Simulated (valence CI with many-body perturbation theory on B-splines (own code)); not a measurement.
**Ac IX: electric-dipole lines**

Level of theory: relativistic CI+MBPT: three valence electrons over a frozen Dirac-Fock core [Xe] 4f14 5d10, radial functions for each j: 7 s, 7 p, 7 d, 7 f, 4 g, 2 h, with the one-electron correlation potential Σ1 (screened to all orders), the two-electron term Σ2, the three-electron term Σ3, Breit, model QED; selected single and double excitations, second order for the rest, scaled by the run's own slope (own B-spline code, finite nucleus).

No measured levels were compared; by estimate levels hold to about 250 cm⁻¹ or 0.2 % of their energy and the worst to 1 %, as in measured heavy ions of charge 2 to 7; those with d or f electrons hold less well. The list stops below the first excitations out of the core.

Lines 151 to 200 of 238 in falling wavelength, among levels below 428590 cm⁻¹, chosen from the strongest by gf and those to the six lowest levels. Wavelengths and rates use the calculated energies, so an error of 600 cm⁻¹ moves a line at 677.8 Å by 0.41 % and its rate by three times that or more. Electric multipoles are in the length gauge, E1 and E2 with the static RPA response of the core. Weak lines are less certain than strong ones. Lines between different terms over intervals too small for the method are left out, as are lines whose strength nearly cancels. Where a level lies close to another of its J and parity, the split of strength between their lines is uncertain. The highest levels of a list are the least certain.

Levels are named by their leading jj configuration (3d3/2^4 stands for four electrons in 3d with j = 3/2), which in mixed levels can hold well under half, so a name can repeat and another be missing. Letters in brackets count levels of one name in rising energy.

```tsv
λ vac (Å)	Upper	Lower	A (s⁻¹)	S (a.u.) with core polarisation	S without
677.8	(5f7/2 6s 6p1/2) J=7/2 [c]	(5f5/2 6s^2) J=5/2	2.39e+08	2.93e-01	4.36e-01
677.7	(5f7/2 6s 6p1/2) J=5/2 [b]	(5f5/2 6s^2) J=5/2	4.02e+08	3.71e-01	5.52e-01
669.5	(6s 6p1/2 6d3/2) J=3/2 [b]	(6s 6p3/2^2) J=5/2	3.21e+08	1.90e-01	3.21e-01
661.7	(6s 6p1/2 6p3/2) J=3/2 [b]	(6s^2 6p3/2) J=3/2	8.27e+08	4.73e-01	6.99e-01
659.6	(6s 6p1/2 6d5/2) J=3/2	(6s 6p3/2^2) J=5/2	8.16e+08	4.62e-01	7.29e-01
634.1	(6s 6p1/2 6p3/2) J=1/2	(6s^2 6p3/2) J=3/2	1.31e+09	3.30e-01	5.01e-01
618.4	(6p1/2^2 6p3/2) J=3/2	(6s 6p1/2 6p3/2) J=5/2	3.61e+09	1.68e+00	2.58e+00
581.3	(6s 6p1/2 6d3/2) J=3/2 [a]	(6s 6p1/2 6p3/2) J=1/2	4.61e+07	1.79e-02	2.27e-02
573.0	(6p1/2^2 6p3/2) J=3/2	(6s 6p1/2 6p3/2) J=3/2 [a]	1.17e+09	4.35e-01	6.49e-01
559.9	(6s 6p1/2 6d3/2) J=3/2 [a]	(6s 6p1/2 6p3/2) J=3/2 [b]	8.67e+08	3.00e-01	4.05e-01
538.5	(6s 6p1/2 6d3/2) J=5/2	(6s 6p1/2 6p3/2) J=3/2 [b]	1.30e+07	6.03e-03	7.48e-03
532.3	(6s^2 7p1/2) J=1/2	(6s 6p1/2 6p3/2) J=1/2	6.01e+07	8.95e-03	1.10e-02
519.3	(5f5/2 6s 6p3/2) J=7/2 [a]	(5f7/2 6s^2) J=7/2	2.88e+08	1.59e-01	2.31e-01
516.7	(5f7/2 6s 6p3/2) J=9/2 [a]	(5f7/2 6s^2) J=7/2	3.49e+06	2.38e-03	3.50e-03
514.3	(6s^2 7p1/2) J=1/2	(6s 6p1/2 6p3/2) J=3/2 [b]	9.77e+08	1.31e-01	1.33e-01
512.9	(6s 6p1/2 6d3/2) J=1/2	(6s 6p1/2 6p3/2) J=1/2	5.96e+08	7.94e-02	1.03e-01
512.8	(5f5/2 6s 6p3/2) J=5/2 [a]	(5f7/2 6s^2) J=7/2	5.99e+05	2.39e-04	6.04e-04
512.2	(6s 6p1/2 6d5/2) J=3/2	(6s 6p1/2 6p3/2) J=1/2	5.39e+08	1.43e-01	1.54e-01
511.4	(6s 6p1/2 6d3/2) J=3/2 [a]	(6s 6p1/2 6p3/2) J=5/2	6.33e+08	1.67e-01	2.36e-01
509.9	(6s 6p1/2 6d5/2) J=5/2	(6s 6p1/2 6p3/2) J=3/2 [b]	4.13e+08	1.62e-01	1.80e-01
507.6	(6s 6p1/2 6p3/2) J=3/2 [a]	(6s^2 6p1/2) J=1/2	5.32e+07	1.37e-02	2.05e-02
507.6	(5f5/2 6s 6p3/2) J=7/2 [a]	(5f5/2 6s^2) J=5/2	1.17e+07	6.02e-03	8.91e-03
501.4	(5f5/2 6s 6p3/2) J=5/2 [a]	(5f5/2 6s^2) J=5/2	4.90e+08	1.83e-01	2.64e-01
501.0	(6s 6p1/2 6d3/2) J=3/2 [b]	(6s 6p1/2 6p3/2) J=3/2 [b]	6.81e+08	1.69e-01	2.37e-01
496.7	(6s 6p3/2^2) J=5/2	(6s^2 6p3/2) J=3/2	3.31e+07	1.20e-02	3.54e-03
496.1	(6s 6p1/2 6d3/2) J=1/2	(6s 6p1/2 6p3/2) J=3/2 [b]	7.79e+06	9.39e-04	2.28e-04
495.5	(6s 6p1/2 6d5/2) J=3/2	(6s 6p1/2 6p3/2) J=3/2 [b]	1.00e+09	2.40e-01	3.02e-01
495.3	(5f7/2 6s 6p3/2) J=7/2 [a]	(5f7/2 6s^2) J=7/2	7.65e+08	3.67e-01	5.28e-01
493.6	(6s 6p1/2 6d3/2) J=5/2	(6s 6p1/2 6p3/2) J=5/2	9.57e+08	3.41e-01	4.19e-01
492.9	(5f5/2 6s 6p3/2) J=3/2 [a]	(5f5/2 6s^2) J=5/2	1.30e+08	3.08e-02	4.31e-02
486.4	(5f7/2 6s 6p3/2) J=5/2 [a]	(5f7/2 6s^2) J=7/2	5.69e+08	1.94e-01	2.89e-01
484.7	(5f7/2 6s 6p3/2) J=7/2 [a]	(5f5/2 6s^2) J=5/2	6.56e+07	2.95e-02	4.34e-02
480.4	(6s^2 6d3/2) J=3/2	(6s^2 6p3/2) J=3/2	9.49e+07	2.08e-02	1.50e-02
480.0	(6s 6p1/2 6d3/2) J=3/2 [a]	(6s 6p1/2 6p3/2) J=3/2 [a]	2.71e+08	5.91e-02	6.95e-02
476.1	(5f7/2 6s 6p3/2) J=5/2 [a]	(5f5/2 6s^2) J=5/2	3.17e+09	1.01e+00	1.46e+00
472.9	(5f5/2 6s 6p3/2) J=9/2	(5f7/2 6s^2) J=7/2	1.91e+08	9.95e-02	1.47e-01
469.5	(6s 6p1/2 6d5/2) J=5/2	(6s 6p1/2 6p3/2) J=5/2	1.12e+08	3.42e-02	5.71e-02
464.2	(6s 6p1/2 6d3/2) J=5/2	(6s 6p1/2 6p3/2) J=3/2 [a]	2.74e+08	8.12e-02	1.03e-01
461.9	(6s 6p1/2 6d3/2) J=3/2 [b]	(6s 6p1/2 6p3/2) J=5/2	4.92e+08	9.58e-02	1.45e-01
457.1	(6s 6p1/2 6d5/2) J=3/2	(6s 6p1/2 6p3/2) J=5/2	2.60e+09	4.91e-01	6.91e-01
449.5	(5f5/2 6s 6p3/2) J=5/2 [b]	(5f7/2 6s^2) J=7/2	1.40e+08	3.77e-02	5.07e-02
448.2	(5f5/2 6s 6p3/2) J=7/2 [b]	(5f7/2 6s^2) J=7/2	3.65e+09	1.30e+00	1.87e+00
447.8	(5f7/2 6s 6p3/2) J=3/2	(5f5/2 6s^2) J=5/2	1.66e+09	2.95e-01	4.03e-01
444.8	(6s^2 6d5/2) J=5/2	(6s^2 6p3/2) J=3/2	2.41e+10	6.29e+00	8.39e+00
442.8	(6s 6p1/2 6d5/2) J=5/2	(6s 6p1/2 6p3/2) J=3/2 [a]	1.33e+10	3.43e+00	4.46e+00
442.1	(5f7/2 6s 6p3/2) J=7/2 [b]	(5f7/2 6s^2) J=7/2	1.33e+10	4.53e+00	6.53e+00
441.1	(6s 6p1/2 6p3/2) J=3/2 [b]	(6s^2 6p1/2) J=1/2	8.67e+09	1.47e+00	2.16e+00
440.9	(5f7/2 6s 6p3/2) J=9/2 [b]	(5f7/2 6s^2) J=7/2	1.56e+10	6.60e+00	9.55e+00
440.7	(5f5/2 6s 6p3/2) J=5/2 [b]	(5f5/2 6s^2) J=5/2	1.42e+10	3.59e+00	5.19e+00
439.5	(5f5/2 6s 6p3/2) J=7/2 [b]	(5f5/2 6s^2) J=5/2	1.29e+10	4.34e+00	6.26e+00
```

The calculation behind this took 91 s on one thread of Intel Xeon at 2.3 GHz. The host was shared, so the time is rough.
